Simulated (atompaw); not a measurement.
# Pu (Z = 94): PAW (atompaw) pseudisation with PBEsol, scalar-relativistic reference atom.

The input file (atompaw 4.2.0.5):

```
Pu 94
GGA-PBESOL scalarrelativistic loggrid 2001 logderivrange -10 5 376
7 7 6 5 0 0
7 0 1.5
7 1 0.5
6 2 0
5 3 6
0 0 0
c
c
c
c
c
v
v
c
c
c
c
v
v
c
c
v
v
c
v
3
2.75 2.65 2.00 2.55
n
n
n
y
0.25
n
custom polynom2 7 10 vanderbiltortho besselshape
4 0 vpsmatchnc
2.70
1.95
2.75
2.75
1.25
1.80
2.75
2.75
PWSCFOUT
UPFDX 0.0125d0 UPFXMIN -7.d0 UPFZMESH 94.d0
END
```

Command:

```bash
atompaw < Pu.input > Pu.log
```

Resulting log (summary file):

```
Completed calculations for Pu (AE)

 Exchange-correlation type: GGA, Perdew-Burke-Ernzerhof modified (PBEsol)

 Radial integration grid is logarithmic
 r0 =   7.3908065E-05 h =   6.9473581E-03   n =      2001 rmax =   8.0000000E+01

 Scalar relativistic calculation

 AEatom converged in  39 iterations
   nz     =  94.00
   delta  =       1.122393583121E-14

 All Electron Orbital energies:
  n  l      occupancy      energy
  1  0      2.0000000E+00 -8.9941825E+03
  2  0      2.0000000E+00 -1.6955425E+03
  3  0      2.0000000E+00 -4.3099973E+02
  4  0      2.0000000E+00 -1.1113249E+02
  5  0      2.0000000E+00 -2.4850626E+01
  6  0      2.0000000E+00 -3.6666901E+00
  7  0      1.5000000E+00 -3.2200886E-01
  2  1      6.0000000E+00 -1.3966350E+03
  3  1      6.0000000E+00 -3.4852798E+02
  4  1      6.0000000E+00 -8.4236117E+01
  5  1      6.0000000E+00 -1.6440738E+01
  6  1      6.0000000E+00 -1.7067189E+00
  7  1      5.0000000E-01 -9.7968797E-02
  3  2      1.0000000E+01 -2.7965453E+02
  4  2      1.0000000E+01 -5.8091804E+01
  5  2      1.0000000E+01 -7.8424161E+00
  6  2      0.0000000E+00 -1.4191262E-01
  4  3      1.4000000E+01 -3.0669267E+01
  5  3      6.0000000E+00 -2.0415854E-01

 Total energy
   Total                    :   -59127.75649046813487

 ---
 Completed calculations for Pu (SC)

 Exchange-correlation type: GGA, Perdew-Burke-Ernzerhof modified (PBEsol)

 Radial integration grid is logarithmic
 r0 =   7.3908065E-05 h =   6.9473581E-03   n =      2001 rmax =   8.0000000E+01

 Scalar relativistic calculation

 SCatom converged in   6 iterations
   nz     =  94.00
   delta  =       5.113209616257E-16

 Valence Electron Orbital energies:
  n  l      occupancy      energy
   6  0      2.0000000E+00 -3.6666901E+00
   7  0      1.5000000E+00 -3.2200886E-01
   6  1      6.0000000E+00 -1.7067189E+00
   7  1      5.0000000E-01 -9.7968801E-02
   5  2      1.0000000E+01 -7.8424161E+00
   6  2      0.0000000E+00 -1.4191262E-01
   5  3      6.0000000E+00 -2.0415854E-01

 Total energy
   Total                    :   -59127.75649049737694
   Valence                  :    -1440.96338687256275

 PAW parameters:
       lmax =            3
         rc =    2.7525617908165287
        irc =         1516
   rc_shape =    2.6585857243803677
    rc_vloc =    2.0135333612220236
    rc_core =    2.5500398003821987
   Vloc: VPS match (norm-conservation) with l= 4;e=   0.0000E+00
   Projector type: improved polynomial pseudization + Vanderbilt ortho.
   Bessel compensation charge shape zeroed at   2.6586E+00

 Number of basis functions     8
 No.   n  nodes  l      Energy         Cp coeff         Occ
  1    6    5    0   -0.3666690E+01 -0.3012215E+01  0.2000000E+01
  2    7    6    0   -0.3220089E+00 -0.5344581E+00  0.1500000E+01
  3    6    4    1   -0.1706719E+01  0.1391509E+01  0.6000000E+01
  4    7    5    1   -0.9796880E-01 -0.2957674E+01  0.5000000E+00
  5    5    2    2   -0.7842416E+01  0.1180176E+02  0.1000000E+02
  6    6    3    2   -0.1419126E+00 -0.4195199E+02  0.0000000E+00
  7    5    1    3   -0.2041585E+00  0.1123432E+02  0.6000000E+01
  8  999    2    3    0.2500000E+00 -0.5759361E+01  0.0000000E+00

 Eigenvalues of overlap operator (in the basis of projectors):
    1        1.52750789E+00
    2        1.94182551E+00
    3        2.77874783E+00
    4        8.29329967E+00
    5        5.47991259E+02
    6        2.08166903E+04
    7        4.98386269E+04
    8        3.67015281E+08

 Orbital leakage outside PAW augmentation regions
   orb  is_core?  %out_of_sphere
   1 0    T           0.00
   2 0    T           0.00
   3 0    T           0.00
   4 0    T          -0.00
   5 0    T           0.00
   6 0    F           0.93
   7 0    F          84.22
   2 1    T           0.00
   3 1    T           0.00
   4 1    T           0.00
   5 1    T           0.00
   6 1    F           6.83
   7 1    F          96.81
   3 2    T           0.00
   4 2    T           0.00
   5 2    F           0.00
   6 2    F          61.75
   4 3    T           0.00
   5 3    F           6.05

 Summary of PAW energies
   Total valence energy     :  -1440.96347080601049
   Smooth energy            :      1.16470538253468
   One center               :  -1442.12817618854524
   Smooth kinetic           :     42.89420807121098
   Vloc energy              :    -41.34815378522085
   Smooth exch-corr         :     -7.20976210712836
   One-center xc            :   -960.34705246468752
```

Note: ghost states, extra bound levels that the all-electron valence spectrum of the same l lacks: s at -98.3 eV, p at -90.6 eV. A true bound ghost makes a file unfit for plane-wave use.

The run took about 30 s on one core of a shared server CPU.
